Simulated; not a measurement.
Program: an electronic-structure code. Geometries: PBE0-D4/def2-TZVP. ΔE: electronic, gas phase. CCSD(T)/CBS adds triple-zeta CCSD(T) − MP2 to the extrapolated MP2 energy (def2 sets, frozen cores). Functionals use def2-TZVPP. B3LYP here is the variant with VWN-RPA as its local correlation; programs differ in this. One conformer a species, not always the lowest.

Reaction (redistribution): `CSB[SiH2]O` + `O=CO[SiH2][SiH3]` → `O=CO[SiH2][SiH2]O` + `CSB[SiH3]`

**Question.** Is it downhill or uphill in electronic energy at CCSD(T)/CBS, and by how much? (Estimate.)

**Answer.** The calculation gave: Downhill: ΔE = -10.0 kJ/mol.

**Question.** What do these levels give: PBE0-D4, B3LYP-D4, ωB97M-V, B2PLYP, r2SCAN, PBE0, HF/def2-TZVPP, SCS-MP2/def2-TZVPP, SCS-MP2/def2-QZVPP, HF/CBS(def2), MP2/CBS(def2), CCSD/CBS(def2)? (Estimate.)

**Answer.** The calculation gave: PBE0-D4 -11.6, B3LYP-D4 -12.1, ωB97M-V -10.7, B2PLYP -10.8, r2SCAN -11.2, PBE0 -11.2, HF/def2-TZVPP -8.4, SCS-MP2/def2-TZVPP -8.6, SCS-MP2/def2-QZVPP -8.6, HF/CBS(def2) -8.3, MP2/CBS(def2) -9.3, CCSD/CBS(def2) -9.3 kJ/mol.

Largest T1 diagnostic among the species: 0.016.

Wall-clock times of runs on species here: CCSD(T)/def2-TZVPP single point (4 runs), 4.2 s to 8.9 min each. They ran on 2 to 4 threads of various AMD EPYC and Arm Neoverse processors, plus one NVIDIA H100 GPU for one of the runs. Shared hosts and GPUs; development build.
